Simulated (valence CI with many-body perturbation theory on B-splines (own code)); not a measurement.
The numbers below are computed, except where a source is named.
**Basis-set convergence for Es LXI**

Level of theory: configuration interaction combined with many-body perturbation theory (CI+MBPT): three valence electrons over a frozen Dirac-Fock core [Kr], a basis of 7 s, 7 p, 8 d, 6 f, 4 g, 1 h functions for each j, with the one-electron correlation potential Σ1, the two-electron term Σ2, the three-electron term Σ3, Breit, model QED; selected CI, second order for the rest, scaled by the run's own slope (own B-spline code, finite nucleus).

No measured spectrum was set against this ion. As an estimate, large intervals hold to a few tenths of a per cent, small ones and those within an open d or f shell to about a per cent. The list stops below the first excitations out of the core. Only levels of the ground parity were solved; by the run's estimate the other parity begins above the list, which can be wrong where configurations are misplaced.

The reference run has the lowest level (4d3/2^3) J=3/2 and an ionisation energy of 3949.79 eV. Its largest variational space holds 4817 state functions.

Levels are named by their leading jj configuration (3d3/2^4 stands for four electrons in 3d with j = 3/2), which in mixed levels can hold well under half, so a name can repeat and another be missing. Letters in brackets count levels of one name in rising energy.

Changed runs:
A. basis 6 s, 6 p, 5 d, 5 f, 1 g
B. basis 5 s, 5 p, 4 d, 4 f

Excitation energies of the reference run in cm⁻¹, and shifts in cm⁻¹:

```
                    Level  Reference      A      B
(4d3/2^2 4d5/2) J=5/2 [a]     651075   -201   -582
    (4d3/2^2 4d5/2) J=3/2     676586   -164   -238
    (4d3/2^2 4d5/2) J=9/2     700624   +7.2   +199
    (4d3/2^2 4d5/2) J=7/2     703100    -22    +98
    (4d3/2^2 4d5/2) J=1/2     703636    -85   +106
(4d3/2^2 4d5/2) J=5/2 [b]     818671   +115   +800
(4d3/2 4d5/2^2) J=7/2 [a]    1343290   -211   -568
    (4d3/2 4d5/2^2) J=9/2    1369590   -133   -241
(4d3/2 4d5/2^2) J=3/2 [a]    1389150   -114   -193
    (4d3/2 4d5/2^2) J=1/2    1404120    -56   +214
(4d3/2 4d5/2^2) J=5/2 [a]    1404750   -135    -91
   (4d3/2 4d5/2^2) J=11/2    1414290    +13   +380
   Ionisation energy (eV)    3949.79  -0.05  -0.13
```

Timing: 3 timed runs behind this needed 21 to 25 s of wall time each, on one thread of Intel Xeon 6975P-C (Granite Rapids). The hosts were shared, so the times are rough.
